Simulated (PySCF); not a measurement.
One of the candidates below gave these computed data.

All candidates are C5H4F2.

* UV, first state: lowest singlet excitation: 4.46 eV (278 nm, f = 0.012) [TDDFT PBE0/def2-SVPD]
* UV, strongest line: among the 8 lowest singlet transitions: S5 at 7.09 eV (175 nm, f = 0.560) [TDDFT PBE0/def2-SVPD]
* Triplet: lowest triplet excitation (Tamm–Dancoff): 3.38 eV [TDA PBE0/def2-SVPD]
* Dipole: 5.06 D [PBE0/def2-SVPD]
* Polarisability: 59.3 au [PBE0/def2-SVPD]
* Rotational structure: rotational constants A, B, C: 7.101, 1.358, 1.296 GHz [GFN2-xTB]

Electronic properties: PySCF, gas phase, density fitting. Levels stand in brackets. Isolated species at its GFN2-xTB geometry (one conformer only).

Question: Which candidate is it?
A. `C#C/C(=C\F)CF`
B. `FC(F)C=C1C=C1`
C. `F/C=C(\F)C1=CC1`

Answer: B. It is `FC(F)C=C1C=C1`. Numbering: `[F:1][CH:2]([F:3])[CH:4]=[C:5]1[CH:6]=[CH:7]1`. Its formula, C5H4F2, gives 3 degrees of unsaturation: 1 ring and 2 π bonds in the structure found. S1 is mainly HOMO→LUMO (weight 0.99); the largest Löwdin shares of the orbital it empties are 0.38 on an alkene CH carbon, 0.24 on the fully substituted alkene carbon and 0.12 on each of 2 atoms of one kind (alkene CH carbon), of the orbital it fills 0.40 on an alkene CH carbon, 0.39 on an alkene CH carbon, 0.08 on the fully substituted alkene carbon and 0.07 on a vinylic hydrogen. The optimised geometry has point group Cs and is an asymmetric top.

The others, at the same levels:
- `F/C=C(\F)C1=CC1` fails: its computed lowest singlet excitation is 5.24 eV (237 nm, f = 0.397) (against 4.46 eV), lowest triplet excitation (Tamm–Dancoff) is 2.86 eV (against 3.38 eV) and static isotropic polarisability is 63.3 au (against 59.3 au).
- `C#C/C(=C\F)CF` fails: its computed lowest singlet excitation is 5.70 eV (217 nm, f = 0.000) (against 4.46 eV), strongest line among the 8 lowest singlet transitions is S2 at 5.79 eV (214 nm, f = 0.259) (against S5 at 7.09 eV) and static isotropic polarisability is 61.5 au (against 59.3 au).

Each candidate is one conformer, not necessarily the lowest. The conformers computed, where there is a choice (atom-mapped SMILES and torsion angles):
- `[F:1][CH:2]([F:3])[CH:4]=[C:5]1[CH:6]=[CH:7]1`: F1–C2–C4–C5 121°
- `[F:1]/[CH:2]=[C:3](\[F:4])[C:5]1=[CH:6][CH2:7]1`: C2–C3–C5–C6 180°
- `[CH:1]#[C:2]/[C:3](=[CH:4]\[F:5])[CH2:6][F:7]`: C2–C3–C6–F7 180°

Timing: 3 timed runs behind this (TDDFT PBE0/def2-SVPD; inputs of 11 atoms) took 16 to 40 s of wall time each, on one thread of Arm Neoverse N1 (where recorded). Some hosts were shared with other jobs, which can slow a run.
